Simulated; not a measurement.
Reactions of `BCC(F)Br`.

Computed with an electronic-structure code on PBE0-D4/def2-TZVP structures; ΔE is electronic, products minus reactants. CCSD(T)/CBS is the MP2 limit (def2-TZVPP, def2-QZVPP) plus CCSD(T) − MP2 in def2-TZVPP, frozen cores. This one scheme is used for every species, atoms too. DFT in def2-TZVPP. No spin–orbit coupling; open shells (•) take unrestricted orbitals. Spin–orbit coupling would lower the free atoms: a little for B, C, F; clearly for Br. For Br outer-core shells are correlated without core-valence functions, so the limit isn't a true one: a few kJ/mol of doubt a bond, and 10 to 20 or more in all where bonds break to atoms. Scalar relativity is left out up to krypton. One conformer a species, not always the lowest. Close contacts that the SMILES don't draw, and that count in the energies: Br···B 2.32 Å in `BCBr`; Br···B 2.28 Å in `BC(F)Br`; S···B 2.15 Å in `BCC(F)S`.

```json
{"reaction": "`BCC(F)Br` → B• + Br• + 2 C• + F• + 5 H•", "B2PLYP (eV)": "36.94", "PBE-D4 (eV)": "38.25", "CCSD/CBS(def2) (eV)": "36.69", "PBE0-D4 (eV)": "37.60"}
{"reaction": "`BCC(F)Br` + CH₄ → `CC(F)Br` + `BC`", "B2PLYP (eV)": "0.02", "PBE-D4 (eV)": "0.03", "CCSD/CBS(def2) (eV)": "0.02", "PBE0-D4 (eV)": "0.02"}
{"reaction": "`BCC(F)Br` + H₂ → `BCCBr` + H–F", "B2PLYP (eV)": "-0.93", "PBE-D4 (eV)": "-0.83", "CCSD/CBS(def2) (eV)": "-1.06", "PBE0-D4 (eV)": "-0.93"}
{"reaction": "`BCC(F)Br` → `BCBr` + `[CH]F`", "B2PLYP (eV)": "3.79", "PBE-D4 (eV)": "3.92", "CCSD/CBS(def2) (eV)": "3.79", "PBE0-D4 (eV)": "4.03"}
{"reaction": "`BCC(F)Br` + HBr → `BBr` + `CC(F)Br`", "B2PLYP (eV)": "-0.93", "PBE-D4 (eV)": "-0.90", "CCSD/CBS(def2) (eV)": "-0.91", "PBE0-D4 (eV)": "-0.89"}
{"reaction": "`BCC(F)Br` → `BC(F)Br` + `[CH2]` (triplet)", "B2PLYP (eV)": "4.41", "PBE-D4 (eV)": "4.41", "CCSD/CBS(def2) (eV)": "4.46", "PBE0-D4 (eV)": "4.41"}
{"reaction": "`BCC(F)Br` → `CB(Br)CF`", "B2PLYP (eV)": "-1.84", "PBE-D4 (eV)": "-1.85", "CCSD/CBS(def2) (eV)": "-1.86", "PBE0-D4 (eV)": "-1.88"}
{"reaction": "`BCC(F)Br` + H–F → `FCC(F)Br` + BH₃", "B2PLYP (eV)": "1.03", "PBE-D4 (eV)": "1.11", "CCSD/CBS(def2) (eV)": "1.12", "PBE0-D4 (eV)": "1.12"}
{"reaction": "`BCC(F)Br` + H₂S → `BCC(F)S` + HBr", "B2PLYP (eV)": "-0.04", "PBE-D4 (eV)": "-0.32", "CCSD/CBS(def2) (eV)": "-0.02", "PBE0-D4 (eV)": "-0.26"}
{"reaction": "`BCC(F)Br` + `N=C(O)[SiH3]` → `B/N=C(/O)[SiH3]` + `CC(F)Br`", "B2PLYP (eV)": "-1.21", "PBE-D4 (eV)": "-1.27", "CCSD/CBS(def2) (eV)": "-1.08", "PBE0-D4 (eV)": "-1.20"}
```

(1) Give the CCSD(T)/CBS values in the same order. (An estimate is asked.)

Largest T1 diagnostic: 0.018, for `[CH]F`.

Results:

(1) Computed: 37.24, 0.03, -1.02, 3.79, -0.92, 4.52, -1.85, 1.15, -0.11, -1.11 eV.

Wall-clock times of runs on species here (2 to 11 atoms): PBE0-D4/def2-TZVPP single point (20 runs), 0.05 to 5.5 s each; PBE-D4/def2-TZVPP single point (20 runs), 0.1 to 4.2 s each; PBE0-D4/def2-TZVP vibrational analysis (15 runs), 0.15 s to 2.2 min each; PBE0-D4/def2-TZVP relaxation (20 runs), 0.15 s to 1.8 min each; CCSD(T)/def2-TZVPP single point (20 runs), 0.1 s to 6.3 min each; MP2/def2-QZVPP single point (10 runs), 6.5 to 39 s each. They ran on 2 to 4 threads of various AMD EPYC, Arm Neoverse and Intel Xeon processors (where recorded). Some hosts were shared, and the program was a development build.
